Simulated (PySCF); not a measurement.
Level of theory: B3LYP-D3(BJ)/def2-TZVP // TPSS-D3(BJ)/def2-SVP run with PySCF 2.14.0. All species are isolated molecules in the gas phase. One relaxed conformer stands for a flexible species; it need not be the lowest. B3LYP has the VWN-RPA correlation part, as in Gaussian. 

Reference species: [Ta(OH)5] (neutral, multiplicity 1).

| Quantity | Value |
|---|---|
| coordination number | 5 |
| HOMO | -8.30 eV |
| LUMO | -1.19 eV |
| HOMO–LUMO gap | 7.11 eV |

Changed species: [Ta(OH)(CH3)4] (4 of 5 OH replaced by CH3; the reference has 0 of 5 OH replaced by CH3).

Q: What does the change do to the coordination number, HOMO, LUMO and HOMO–LUMO gap?

A: the coordination number hardly moves; the HOMO goes up by 1.53 eV, to -6.77 eV; the LUMO drops by 0.71 eV, to -1.90 eV; the HOMO–LUMO gap falls by 2.24 eV, to 4.87 eV.
